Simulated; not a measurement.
Nudged elastic band run: C2H3BF

input.yaml

```yaml
crystal:
  periodic: [false, false, false]
  atoms:
    - { symbol: C, position_ang: [-0.552212, 0.768416, -0.472881] }
    - { symbol: B, position_ang: [0.269524, -0.351425, 0.189298] }
    - { symbol: C, position_ang: [0.976027, -1.334923, 0.79074] }
    - { symbol: F, position_ang: [1.649234, -2.266646, 1.363279] }
    - { symbol: H, position_ang: [-1.067989, 0.429181, -1.385879] }
    - { symbol: H, position_ang: [-1.334124, 1.103563, 0.233233] }
    - { symbol: H, position_ang: [0.05956, 1.651835, -0.717781] }
magnetization:
  spin_polarized: true
  initial_magnetization: 1
basis:
  gaussian: { orbitals: def2-SVP }
hamiltonian:
  xc: b3lyp
  dispersion: d4
neb:
  order_check: false
  images: 9
  f_tol: 0.05
  max_iterations: 60
  final_atoms:
    - { symbol: C, position_ang: [-0.31641883, 0.81916504, -1.1643644] }
    - { symbol: B, position_ang: [-0.01100057, 0.02885553, -0.04554183] }
    - { symbol: C, position_ang: [0.26213313, -0.7651843, 1.16441238] }
    - { symbol: F, position_ang: [1.08619749, -1.8160049, 1.15283024] }
    - { symbol: H, position_ang: [-0.74764249, 0.40358612, -2.08129915] }
    - { symbol: H, position_ang: [-0.1427491, -0.56904581, 2.16488578] }
    - { symbol: H, position_ang: [-0.13049963, 1.89862932, -1.19091403] }
  initial_path:
    images:
      - { positions_ang: [[-0.552212, 0.768416, -0.472881], [0.269524, -0.351425, 0.189298], [0.976027, -1.334923, 0.79074], [1.649234, -2.266646, 1.363279], [-1.067989, 0.429181, -1.385879], [-1.334124, 1.103563, 0.233233], [0.05956, 1.651835, -0.717781]] }
      - { positions_ang: [[-0.578328, 0.77006217, -0.51212362], [0.24021615, -0.33882817, 0.17299536], [0.9451208, -1.31119733, 0.78849904], [1.62030575, -2.23720828, 1.37844212], [-1.03751677, 0.4328532, -1.44485245], [-1.21053597, 1.02004871, 0.34212396], [0.02075804, 1.6642707, -0.72507541]] }
      - { positions_ang: [[-0.60444399, 0.77170833, -0.55136624], [0.2109083, -0.32623134, 0.15669271], [0.91421461, -1.28747166, 0.78625809], [1.5913775, -2.20777056, 1.39360525], [-1.00704455, 0.4365254, -1.5038259], [-1.08694794, 0.93653443, 0.45101493], [-0.01804391, 1.6767064, -0.73236983]] }
      - { positions_ang: [[-0.63055999, 0.7733545, -0.59060887], [0.18160044, -0.3136345, 0.14039007], [0.88330841, -1.263746, 0.78401713], [1.56244925, -2.17833284, 1.40876837], [-0.97657232, 0.4401976, -1.56279935], [-0.96335991, 0.85302014, 0.55990589], [-0.05684587, 1.68914209, -0.73966424]] }
      - { positions_ang: [[-0.65667598, 0.77500067, -0.62985149], [0.15229259, -0.30103767, 0.12408742], [0.85240221, -1.24002033, 0.78177618], [1.53352099, -2.14889513, 1.4239315], [-0.9461001, 0.44386981, -1.6217728], [-0.83977189, 0.76950586, 0.66879685], [-0.09564783, 1.70157779, -0.74695866]] }
      - { positions_ang: [[-0.68279198, 0.77664683, -0.66909411], [0.12298474, -0.28844084, 0.10778478], [0.82149601, -1.21629466, 0.77953522], [1.50459274, -2.11945741, 1.43909462], [-0.91562787, 0.44754201, -1.68074625], [-0.71618386, 0.68599157, 0.77768782], [-0.13444979, 1.71401349, -0.75425307]] }
      - { positions_ang: [[-0.60951735, 0.78515048, -0.76814817], [0.09618768, -0.22498156, 0.07711946], [0.70962344, -1.12607259, 0.85651065], [1.42091369, -2.0587669, 1.38184175], [-0.8820308, 0.43875083, -1.76085683], [-0.60149691, 0.4349841, 1.05512741], [-0.13365975, 1.75093665, -0.84158526]] }
      - { positions_ang: [[-0.53624272, 0.79365412, -0.86720223], [0.06939062, -0.16152229, 0.04645414], [0.59775086, -1.03585052, 0.93348608], [1.33723464, -1.9980764, 1.32458887], [-0.84843372, 0.42995965, -1.84096741], [-0.48680995, 0.18397662, 1.332567], [-0.13286972, 1.78785982, -0.92891745]] }
      - { positions_ang: [[-0.46296809, 0.80215776, -0.96625629], [0.04259356, -0.09806302, 0.01578882], [0.48587828, -0.94562845, 1.01046152], [1.25355559, -1.9373859, 1.26733599], [-0.81483665, 0.42116847, -1.92107799], [-0.372123, -0.06703086, 1.6100066], [-0.13207969, 1.82478299, -1.01624964]] }
      - { positions_ang: [[-0.38969346, 0.8106614, -1.06531034], [0.01579649, -0.03460374, -0.0148765], [0.3740057, -0.85540637, 1.08743695], [1.16987654, -1.8766954, 1.21008312], [-0.78123957, 0.4123773, -2.00118857], [-0.25743605, -0.31803833, 1.88744619], [-0.13128966, 1.86170615, -1.10358183]] }
      - { positions_ang: [[-0.31641883, 0.81916504, -1.1643644], [-0.01100057, 0.02885553, -0.04554183], [0.26213313, -0.7651843, 1.16441238], [1.08619749, -1.8160049, 1.15283024], [-0.74764249, 0.40358612, -2.08129915], [-0.1427491, -0.56904581, 2.16488578], [-0.13049963, 1.89862932, -1.19091403]] }
```

Run as:

```bash
$ dft run input.yaml --threads 2 --pin off --max-ram 3072MiB --backend cpu --events-out ev --progress --plain --runs-dir out
```

Output, in part (warnings, iteration lines, the closing report on the highest movable image, with atoms numbered from 0):

```
NEB end point (image 0): max|allowed force component| = 1.139e-2 eV/Å (the criterion of neb.relax_end_points is 1.000e-2)
NEB end point (image 10): max|allowed force component| = 1.282e-2 eV/Å (the criterion of neb.relax_end_points is 1.000e-2)
NEB iter   1: max|band force component| = 3.583e0 eV/Å  barrier→ = 2.7617 eV  barrier← = 3.2532 eV  Δτ_max = 0.1977 Å  (783 SCF iters)
NEB iter   2: max|band force component| = 2.231e0 eV/Å  barrier→ = 2.2822 eV  barrier← = 2.7737 eV  Δτ_max = 0.2000 Å  (440 SCF iters)
NEB iter   3: max|band force component| = 2.216e0 eV/Å  barrier→ = 2.2343 eV  barrier← = 2.7258 eV  Δτ_max = 0.2000 Å  (411 SCF iters)
NEB iter   4: max|band force component| = 2.358e0 eV/Å  barrier→ = 2.2150 eV  barrier← = 2.7065 eV  Δτ_max = 0.0998 Å  (391 SCF iters)
NEB iter   5: max|band force component| = 2.379e0 eV/Å  barrier→ = 2.1473 eV  barrier← = 2.6388 eV  Δτ_max = 0.0499 Å  (370 SCF iters)
NEB iter   6: max|band force component| = 1.362e0 eV/Å  barrier→ = 2.0990 eV  barrier← = 2.5905 eV  Δτ_max = 0.0500 Å  (371 SCF iters)
NEB iter   7: max|band force component| = 1.248e0 eV/Å  barrier→ = 2.0883 eV  barrier← = 2.5798 eV  Δτ_max = 0.0516 Å  (366 SCF iters)
NEB iter   8: max|band force component| = 9.841e-1 eV/Å  barrier→ = 2.0787 eV  barrier← = 2.5702 eV  Δτ_max = 0.1043 Å  (367 SCF iters)
NEB iter   9: max|band force component| = 8.593e-1 eV/Å  barrier→ = 2.0559 eV  barrier← = 2.5474 eV  Δτ_max = 0.1022 Å  (368 SCF iters)
NEB iter  10: max|band force component| = 6.900e-1 eV/Å  barrier→ = 2.0538 eV  barrier← = 2.5453 eV  Δτ_max = 0.1015 Å  (368 SCF iters)
NEB iter  11: max|band force component| = 5.478e-1 eV/Å  barrier→ = 2.0771 eV  barrier← = 2.5686 eV  Δτ_max = 0.0901 Å  (369 SCF iters)
NEB iter  12: max|band force component| = 9.669e-1 eV/Å  barrier→ = 2.0432 eV  barrier← = 2.5347 eV  Δτ_max = 0.0468 Å  (367 SCF iters)
NEB iter  13: max|band force component| = 3.832e-1 eV/Å  barrier→ = 2.0353 eV  barrier← = 2.5268 eV  CI = image 4  Δτ_max = 0.0578 Å  (371 SCF iters)
NEB iter  14: max|band force component| = 2.621e-1 eV/Å  barrier→ = 2.0452 eV  barrier← = 2.5367 eV  CI = image 4  Δτ_max = 0.0558 Å  (371 SCF iters)
NEB iter  15: max|band force component| = 2.264e-1 eV/Å  barrier→ = 2.0397 eV  barrier← = 2.5312 eV  CI = image 4  Δτ_max = 0.0772 Å  (372 SCF iters)
NEB iter  16: max|band force component| = 3.131e-1 eV/Å  barrier→ = 2.0352 eV  barrier← = 2.5267 eV  CI = image 4  Δτ_max = 0.0376 Å  (373 SCF iters)
NEB iter  17: max|band force component| = 4.720e-1 eV/Å  barrier→ = 2.0342 eV  barrier← = 2.5257 eV  CI = image 4  Δτ_max = 0.0190 Å  (373 SCF iters)
NEB iter  18: max|band force component| = 1.790e-1 eV/Å  barrier→ = 2.0340 eV  barrier← = 2.5255 eV  CI = image 4  Δτ_max = 0.0375 Å  (403 SCF iters)
NEB iter  19: max|band force component| = 2.537e-1 eV/Å  barrier→ = 2.0339 eV  barrier← = 2.5254 eV  CI = image 4  Δτ_max = 0.0190 Å  (364 SCF iters)
NEB iter  20: max|band force component| = 1.770e-1 eV/Å  barrier→ = 2.0338 eV  barrier← = 2.5253 eV  CI = image 4  Δτ_max = 0.0190 Å  (337 SCF iters)
NEB iter  21: max|band force component| = 5.138e-2 eV/Å  barrier→ = 2.0338 eV  barrier← = 2.5253 eV  CI = image 4  Δτ_max = 0.0076 Å  (366 SCF iters)
NEB iter  22: max|band force component| = 3.739e-2 eV/Å  barrier→ = 2.0337 eV  barrier← = 2.5252 eV  CI = image 4  Δτ_max = 0.0000 Å  (797 SCF iters)
Total energy: -5506.51805170 eV, -202.3608059482 hartree
Atom 0 at    -0.384478     0.774556    -0.877302 Å, force    -0.001118    -0.003017    -0.001415 eV/Å
Atom 1 at     0.277076    -0.172736     0.074472 Å, force    -0.000728     0.007060    -0.005677 eV/Å
Atom 2 at     0.804233    -1.271863     0.702235 Å, force    -0.005046    -0.000182     0.005924 eV/Å
Atom 3 at     1.307342    -2.075418     1.564004 Å, force     0.002465    -0.000683    -0.000565 eV/Å
Atom 4 at    -1.188329     0.449405    -1.549580 Å, force     0.001018     0.001226     0.000533 eV/Å
Atom 5 at    -0.521410     0.437871     0.839984 Å, force     0.003156    -0.004220    -0.000481 eV/Å
Atom 6 at    -0.294414     1.858186    -0.753804 Å, force     0.000253    -0.000185     0.001680 eV/Å
Dipole moment:    -0.200420     0.208424    -0.054610 e Å
```

It converged. A vibrational analysis at the climbing image gives one clearly imaginary mode, 1132i cm⁻¹: a first-order saddle point.

Final band (atoms are numbered from 1 in the order of the input):

```
image  path coordinate (Å)  energy (kJ/mol)  C1–H6 (Å)  C3–H6 (Å)
    0                 0.00              0.0       1.11       3.40
    1                 0.42              7.1       1.11       3.14
    2                 0.84             33.6       1.12       2.77
    3                 1.26            122.7       1.32       2.39
    4                 1.68            196.2       1.76       2.17
    5                 2.11            162.8       2.16       1.89
    6                 2.54            119.0       2.40       1.47
    7                 2.97             40.6       2.68       1.15
    8                 3.41            -19.2       3.08       1.10
    9                 3.84            -41.3       3.40       1.10
   10                 4.27            -47.4       3.61       1.10
```

Run time: 6.7 min on 2 threads of Intel(R) Xeon(R) Platinum 8259CL CPU @ 2.50GHz (Skylake/Cascade Lake), on a shared host, peak memory 0.21 GiB.
